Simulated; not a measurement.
Q: These are the eigenvalues of the occupied orbitals of an atom or ion with whole-number occupations (hartree). All-electron calculation, scalar-relativistic Kohn-Sham, PBE, spin-unpolarised, spherical densities, finite nucleus; Fermi nuclear charge, rms radius of each element as measured or else 0.836 A^(1/3) + 0.57 fm. Program: a radial shooting solver on a logarithmic mesh with Libxc functionals.

1s: -3523.397
2s: -639.4023
2p: -544.1570
3s: -156.5483
3p: -129.5108
3d: -103.1322
4s: -37.41015
4p: -28.55101
4d: -18.66756
4f: -7.85552
5s: -7.55213
5p: -4.99727
5d: -2.15584
6s: -1.36753
6p: -0.84805

Which element is it, and in what charge state? The configuration may be excited.

A: Z = 85, astatine, charge +2: At2+ in [Hg] 6p3. The list shows which subshells hold electrons but not how many an open one holds; the 1s level, -3523.4 hartree, gives Z - s = 83.9 by -(Z - s)^2/2, which with screening and relativity narrows Z to a few neighbours, and the depths of the outer levels then fix element, charge and occupations together.

Run time: the calculation behind this needed 0.2 s of wall time on one thread (processor not recorded).
